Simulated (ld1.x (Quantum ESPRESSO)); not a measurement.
# Hg (Z = 80): ultrasoft pseudisation with LDA (PZ), scalar-relativistic reference atom.

ld1.x (Quantum ESPRESSO) 7.5 was run on this input:

```
&input
   title='Hg', zed=80., rel=1, dft='PZ', iswitch=3,
   config='[Xe] 4f14 5d10 6s2 6p0',
   nld=3, rlderiv=3.55, eminld=-3.0, emaxld=5.0, deld=0.02
 /
 &inputp
   pseudotype=3, tm=.true., lloc=-1, rcloc=2.90,
   nlcc=.false.,
   file_pseudopw='Hg.UPF', file_wfcaegen='ae.wfc', file_wfcncgen='nc.wfc', file_beta='beta', file_chi='chi', file_wfcusgen='us.wfc'
 /
6
6S  1  0   2.00   0.00  1.80  1.95  0.0
6S  1  0   0.00   1.40  1.80  1.95  0.0
6P  2  1   0.00   0.00  2.60  3.25  0.0
6P  2  1   0.00   1.15  2.60  3.25  0.0
5D  3  2  10.00   0.00  1.65  2.15  0.0
5D  3  2   0.00  -0.05  1.65  2.15  0.0
 &test
   configts(1)='5d10 6s2 6p0'
 /
```

Command:

```bash
ld1.x < Hg.in > Hg.out
```

Output (shortened: banner, matrices, multipoles, cross overlaps and the repeated all-electron block are left out):

```
Program LD1 v.7.5
     --------------------------- All-electron run ----------------------------

     Hg
     scalar relativistic calculation

     atomic number is 80.00
     dft =PZ   lsd =0 sic =0 latt =0  beta=0.20 tr2=1.0E-14
     Exchange-correlation= PZ
                           (   1   1   0   0   0   0   0)
     mesh =1279 r(mesh) =  98.78773 a.u. xmin = -7.00 dx = 0.01250
     1 Ry =  13.60569312 eV, c = 137.03599908

     n l     nl                  e(Ry)          e(Ha)          e(eV)
     1 0     1S 1( 2.00)     -6109.3438     -3054.6719    -83121.8573
     2 0     2S 1( 2.00)     -1082.8652      -541.4326    -14733.1314
     2 1     2P 1( 6.00)      -934.0141      -467.0071    -12707.9094
     3 0     3S 1( 2.00)      -256.9428      -128.4714     -3495.8843
     3 1     3P 1( 6.00)      -213.9500      -106.9750     -2910.9376
     4 0     4S 1( 2.00)       -56.4439       -28.2220      -767.9587
     4 1     4P 1( 6.00)       -42.3466       -21.1733      -576.1554
     3 2     3D 1(10.00)      -168.6784       -84.3392     -2294.9862
     5 0     5S 1( 2.00)        -8.7140        -4.3570      -118.5599
     5 1     5P 1( 6.00)        -4.9068        -2.4534       -66.7598
     4 2     4D 1(10.00)       -25.6285       -12.8142      -348.6934
     4 3     4F 1(14.00)        -7.0805        -3.5402       -96.3346
     5 2     5D 1(10.00)        -0.7400        -0.3700       -10.0683
     6 0     6S 1( 2.00)        -0.5244        -0.2622        -7.1347
     6 1     6P 1( 0.00)        -0.0874        -0.0437        -1.1886

     final scf error:  6.5E-16 reached in  36 iterations

     Etot =  -39223.963748 Ry,  -19611.981874 Ha, -533669.213822 eV

     Ekin =   44033.292730 Ry,   22016.646365 Ha,  599103.468076 eV
     Encl =  -97747.049820 Ry,  -48873.524910 Ha,-1329916.363535 eV
     Eh   =   15209.031569 Ry,    7604.515785 Ha,  206929.416232 eV
     Exc  =    -719.238227 Ry,    -359.619113 Ha,   -9785.734594 eV

     normalization and overlap integrals

     s(1S/1S) =  1.000000  <r> =   0.0166  <r2> =    0.0004  r(max) =   0.0102
     s(2S/2S) =  1.000000  <r> =   0.0700  <r2> =    0.0058  r(max) =   0.0589
     s(2P/2P) =  1.000000  <r> =   0.0633  <r2> =    0.0049  r(max) =   0.0488
     s(3S/3S) =  1.000000  <r> =   0.1808  <r2> =    0.0374  r(max) =   0.1662
     s(3P/3P) =  1.000000  <r> =   0.1822  <r2> =    0.0385  r(max) =   0.1662
     s(4S/4S) =  1.000000  <r> =   0.3994  <r2> =    0.1801  r(max) =   0.3746
     s(4P/4P) =  1.000000  <r> =   0.4258  <r2> =    0.2060  r(max) =   0.3938
     s(3D/3D) =  1.000000  <r> =   0.1651  <r2> =    0.0319  r(max) =   0.1361
     s(5S/5S) =  1.000000  <r> =   0.9003  <r2> =    0.9094  r(max) =   0.8232
     s(5P/5P) =  1.000000  <r> =   1.0386  <r2> =    1.2205  r(max) =   0.9212
     s(4D/4D) =  1.000000  <r> =   0.4492  <r2> =    0.2331  r(max) =   0.4037
     s(4F/4F) =  1.000000  <r> =   0.4826  <r2> =    0.2811  r(max) =   0.3653
     s(5D/5D) =  1.000000  <r> =   1.5015  <r2> =    2.6971  r(max) =   1.1682
     s(6S/6S) =  1.000000  <r> =   2.6781  <r2> =    8.2407  r(max) =   2.2100
     s(6P/6P) =  1.000000  <r> =   4.3563  <r2> =   22.8163  r(max) =   3.2559

     ------------------------ End of All-electron run ------------------------

     --------------------- Generating US pseudopotential ---------------------

      Generating local potential from pseudized AE potential:
      Matching radius rcloc =   2.9000

      Local pseudo, rcloc= 2.909 Estimated cut-off energy=     2.95 Ry

      Wfc   6S  rcut= 1.809  Using Troullier-Martins method
      Wfc-us  6S rcutus= 1.950  Estimated cut-off energy=    11.08 Ry

      Wfc   6S  rcut= 1.809  Using Troullier-Martins method
      Wfc-us  6S rcutus= 1.950  Estimated cut-off energy=    13.61 Ry

      Wfc   6P  rcut= 2.633  Using Troullier-Martins method
      Wfc-us  6P rcutus= 3.215  Estimated cut-off energy=     7.22 Ry

      Wfc   6P  rcut= 2.633  Using Troullier-Martins method
      Wfc-us  6P rcutus= 3.215  Estimated cut-off energy=    11.02 Ry

      Wfc   5D  rcut= 1.637  Using Troullier-Martins method
      Wfc-us  5D rcutus= 2.155  Estimated cut-off energy=    25.52 Ry

      Wfc   5D  rcut= 1.637  Using Troullier-Martins method
      Wfc-us  5D rcutus= 2.155  Estimated cut-off energy=    34.96 Ry

     ------------------- End of pseudopotential generation -------------------

     Computing logarithmic derivative in   3.53157
     Computing logarithmic derivative in   3.53157
     Computing the partial wave expansion
     R is outside the sphere for l=    0 j= 0.00
     R is outside the sphere for l=    0 j= 0.00
     R is outside the sphere for l=    1 j= 0.00
     R is outside the sphere for l=    1 j= 0.00
     R is outside the sphere for l=    2 j= 0.00
     R is outside the sphere for l=    2 j= 0.00

     ---------------------- Testing the pseudopotential ----------------------

     Hg
     scalar relativistic calculation

     atomic number is 80.00   valence charge is 12.00
     dft =PZ   lsd =0 sic =0 latt =0  beta=0.20 tr2=1.0E-14
     mesh =1279 r(mesh) =  98.78773 xmin = -7.00 dx = 0.01250

     n l     nl             e AE (Ry)        e PS (Ry)    De AE-PS (Ry)
     3 2     5D   1(10.00)       -0.74000       -0.74000        0.00000
     1 0     6S   1( 2.00)       -0.52439       -0.52439        0.00000
     2 1     6P   1( 0.00)       -0.08736       -0.08736        0.00000

     eps = 8.0E-16  iter =  3

     Etot =  -39223.963748 Ry,  -19611.981874 Ha, -533669.213822 eV
     Etotps =   -82.736856 Ry,     -41.368428 Ha,   -1125.692267 eV

     Ekin =      28.184163 Ry,      14.092081 Ha,     383.465066 eV
     Encl =    -167.301345 Ry,     -83.650673 Ha,   -2276.250762 eV
     Ehrt =      77.877717 Ry,      38.938858 Ha,    1059.580315 eV
     Ecxc =     -11.600575 Ry,      -5.800287 Ha,    -157.833859 eV
     Epseu=      -9.896815 Ry,      -4.948407 Ha,    -134.653027 eV

     ---------------------- End of pseudopotential test ----------------------
```

Generation and configuration tests took about 2.8 s on one core of a shared server CPU.

Transferability test of the new file with ld1.x, input:

```
&input
   title='Hg', zed=80., rel=1, dft='PZ', iswitch=2,
   config='[Xe] 4f14 5d10 6s2 6p0'
 /
 &test
   file_pseudo='Hg.UPF', nconf=10,
   configts(1)='5d10 6s2 6p0',
   configts(2)='5d10 6s1 6p0',
   configts(3)='5d10 6s0 6p0',
   configts(4)='5d9 6s0 6p0',
   configts(5)='5d10 6s0 6p2',
   configts(6)='5d10 6s1 6p1',
   configts(7)='5d10 6s0 6p1',
   configts(8)='5d10 6s1.5 6p0',
   configts(9)='5d10 6s1 6p0', lsdts(9)=1,
   configts(10)='5d9 6s0 6p0', lsdts(10)=1
 /
```

```bash
ld1.x < Hg.test.in > Hg.test.out
```

Pseudopotential blocks of its output, shortened (energy terms left out; the distinct warnings before each block abridged to one line each):

```
     ---------------------- Testing the pseudopotential ----------------------

     n l     nl             e AE (Ry)        e PS (Ry)    De AE-PS (Ry)
     3 2     5D   1(10.00)       -0.74000       -0.74000        0.00000
     1 0     6S   1( 2.00)       -0.52439       -0.52439        0.00000
     2 1     6P   1( 0.00)       -0.08736       -0.08736        0.00000

     eps = 8.0E-16  iter =  3

     Etot =  -39223.963748 Ry,  -19611.981874 Ha, -533669.213822 eV
     Etotps =   -82.736856 Ry,     -41.368428 Ha,   -1125.692267 eV

     ---------------------- End of pseudopotential test ----------------------

          ---------------------- Testing the pseudopotential ----------------------

     n l     nl             e AE (Ry)        e PS (Ry)    De AE-PS (Ry)
     3 2     5D   1(10.00)       -1.40385       -1.40222       -0.00163
     1 0     6S   1( 1.00)       -1.11066       -1.11056       -0.00010
     2 1     6P   1( 0.00)       -0.56438       -0.56470        0.00033

     eps = 1.2E-15  iter =  9

     Etot =  -39223.151752 Ry,  -19611.575876 Ha, -533658.166050 eV
     Etotps =   -81.924590 Ry,     -40.962295 Ha,   -1114.640828 eV
     dEtot_ae =       0.811996 Ry
     dEtot_ps =       0.812266 Ry,   Delta E=      -0.000269 Ry

     ---------------------- End of pseudopotential test ----------------------

          Warning: n=1, l=0 expected 0 nodes, found 1
     ---------------------- Testing the pseudopotential ----------------------

     n l     nl             e AE (Ry)        e PS (Ry)    De AE-PS (Ry)
     3 2     5D   1(10.00)       -2.13676       -2.13245       -0.00431
     1 0     6S   1( 0.00)       -1.74819       -1.74819        0.00000
     2 1     6P   1( 0.00)       -1.10718       -1.10760        0.00043

     eps = 1.7E-17  iter =  7

     Etot =  -39221.726158 Ry,  -19610.863079 Ha, -533638.769860 eV
     Etotps =   -80.498926 Ry,     -40.249463 Ha,   -1095.243680 eV
     dEtot_ae =       2.237590 Ry
     dEtot_ps =       2.237930 Ry,   Delta E=      -0.000340 Ry

     ---------------------- End of pseudopotential test ----------------------

          ---------------------- Testing the pseudopotential ----------------------

     n l     nl             e AE (Ry)        e PS (Ry)    De AE-PS (Ry)
     3 2     5D   1( 9.00)       -3.14290       -3.14275       -0.00015
     1 0     6S   1( 0.00)       -2.54231       -2.53791       -0.00440
     2 1     6P   1( 0.00)       -1.78640       -1.78092       -0.00548  !

     eps = 8.2E-16  iter =  9

     Etot =  -39219.093989 Ry,  -19609.546995 Ha, -533602.957381 eV
     Etotps =   -77.868672 Ry,     -38.934336 Ha,   -1059.457257 eV
     dEtot_ae =       4.869759 Ry
     dEtot_ps =       4.868183 Ry,   Delta E=       0.001575 Ry

     ---------------------- End of pseudopotential test ----------------------

          ---------------------- Testing the pseudopotential ----------------------

     n l     nl             e AE (Ry)        e PS (Ry)    De AE-PS (Ry)
     3 2     5D   1(10.00)       -1.02539       -1.02639        0.00100
     1 0     6S   1( 0.00)       -0.72944       -0.72892       -0.00052
     2 1     6P   1( 2.00)       -0.22529       -0.22514       -0.00016

     eps = 2.2E-15  iter =  9

     Etot =  -39223.022921 Ry,  -19611.511460 Ha, -533656.413214 eV
     Etotps =   -81.796161 Ry,     -40.898080 Ha,   -1112.893464 eV
     dEtot_ae =       0.940827 Ry
     dEtot_ps =       0.940695 Ry,   Delta E=       0.000133 Ry

     ---------------------- End of pseudopotential test ----------------------

          ---------------------- Testing the pseudopotential ----------------------

     n l     nl             e AE (Ry)        e PS (Ry)    De AE-PS (Ry)
     3 2     5D   1(10.00)       -0.89573       -0.89596        0.00023
     1 0     6S   1( 1.00)       -0.63887       -0.63864       -0.00023
     2 1     6P   1( 1.00)       -0.16782       -0.16778       -0.00005

     eps = 2.3E-15  iter = 16

     Etot =  -39223.510779 Ry,  -19611.755390 Ha, -533663.050868 eV
     Etotps =   -82.283844 Ry,     -41.141922 Ha,   -1119.528734 eV
     dEtot_ae =       0.452969 Ry
     dEtot_ps =       0.453011 Ry,   Delta E=      -0.000043 Ry

     ---------------------- End of pseudopotential test ----------------------

          ---------------------- Testing the pseudopotential ----------------------

     n l     nl             e AE (Ry)        e PS (Ry)    De AE-PS (Ry)
     3 2     5D   1(10.00)       -1.53225       -1.53143       -0.00082
     1 0     6S   1( 0.00)       -1.20322       -1.20252       -0.00070
     2 1     6P   1( 1.00)       -0.63926       -0.63916       -0.00010

     eps = 3.1E-17  iter =  9

     Etot =  -39222.597644 Ry,  -19611.298822 Ha, -533650.627037 eV
     Etotps =   -81.370898 Ry,     -40.685449 Ha,   -1107.107463 eV
     dEtot_ae =       1.366104 Ry
     dEtot_ps =       1.365958 Ry,   Delta E=       0.000146 Ry

     ---------------------- End of pseudopotential test ----------------------

          ---------------------- Testing the pseudopotential ----------------------

     n l     nl             e AE (Ry)        e PS (Ry)    De AE-PS (Ry)
     3 2     5D   1(10.00)       -1.06194       -1.06123       -0.00071
     1 0     6S   1( 1.50)       -0.80967       -0.80967       -0.00000
     2 1     6P   1( 0.00)       -0.31443       -0.31458        0.00015

     eps = 2.6E-15  iter = 12

     Etot =  -39223.631075 Ry,  -19611.815537 Ha, -533664.687569 eV
     Etotps =   -82.404065 Ry,     -41.202032 Ha,   -1121.164414 eV
     dEtot_ae =       0.332673 Ry
     dEtot_ps =       0.332791 Ry,   Delta E=      -0.000118 Ry

     ---------------------- End of pseudopotential test ----------------------

          BEWARE! Errors in PS-KS equations
     Warning: n=2, l=1 expected 0 nodes, found 3
     Warning: n=3, l=2 expected 0 nodes, found 1
     ---------------------- Testing the pseudopotential ----------------------

     n l     nl             e AE (Ry)        e PS (Ry)    De AE-PS (Ry)
     3 2     5D   1( 5.00)       -1.41217       -1.28750       -0.12467  !
     1 0     6S   1( 1.00)       -1.13196       -1.26260        0.13064  !
     2 1     6P   1( 0.00)       -0.58261       -0.58261        0.00000
     3 2     5D   2( 5.00)       -1.39213       -1.25929       -0.13284  !
     1 0     6S   2( 0.00)       -1.08410       -1.08410        0.00000
     2 1     6P   2( 0.00)       -0.54062       -0.54062        0.00000

     eps = 1.4E-15  iter = 19

     Etot =  -39223.163589 Ry,  -19611.581794 Ha, -533658.327099 eV
     Etotps =   -13.996570 Ry,      -6.998285 Ha,    -190.433039 eV
     dEtot_ae =       0.800159 Ry
     dEtot_ps =      68.740285 Ry,   Delta E=     -67.940126 Ry

     ---------------------- End of pseudopotential test ----------------------

          ---------------------- Testing the pseudopotential ----------------------

     n l     nl             e AE (Ry)        e PS (Ry)    De AE-PS (Ry)
     3 2     5D   1( 5.00)       -3.16448       -3.17786        0.01338  !
     1 0     6S   1( 0.00)       -2.55504       -2.55355       -0.00148
     2 1     6P   1( 0.00)       -1.79463       -1.79030       -0.00434
     3 2     5D   2( 4.00)       -3.11970       -3.10374       -0.01597  !
     1 0     6S   2( 0.00)       -2.52856       -2.52074       -0.00782  !
     2 1     6P   2( 0.00)       -1.77749       -1.77066       -0.00682  !

     eps = 2.8E-15  iter = 10

     Etot =  -39219.105174 Ry,  -19609.552587 Ha, -533603.109559 eV
     Etotps =   -77.887185 Ry,     -38.943592 Ha,   -1059.709137 eV
     dEtot_ae =       4.858574 Ry
     dEtot_ps =       4.849671 Ry,   Delta E=       0.008903 Ry

     ---------------------- End of pseudopotential test ----------------------
```
